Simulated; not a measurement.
Charge is removed step by step from the 7s level of Th+, starting from [Rn] 6d1 7s2. Code: a radial shooting solver on a logarithmic mesh with Libxc functionals. Model: scalar-relativistic Kohn-Sham, PBE, spin-unpolarised, spherical densities, point nucleus. At the starting occupation the eigenvalue is -10.092 eV. Estimate the energy to remove one whole electron from this level, the eigenvalue at the end, and how far E(n) bends from a straight line.

Answer. Delta-SCF 12.902 eV; final eigenvalue -15.783 eV; the deviation from the straight line is -0.711 eV at 0.5 electron removed, the largest on the grid computed. Slater's transition state (half an electron removed) gives 12.890 eV. Integrating minus the eigenvalue over the occupation (Janak's theorem) gives 12.906 eV. In this scalar-relativistic scheme the density is built from large components alone, so the theorem holds only approximately. The mean slope of the eigenvalue, de/dn, is 5.69 eV per electron.

Timing: 5 timed runs behind this took 0.15 to 0.19 s of wall time each (median 0.16 s), on one thread (processor not recorded).
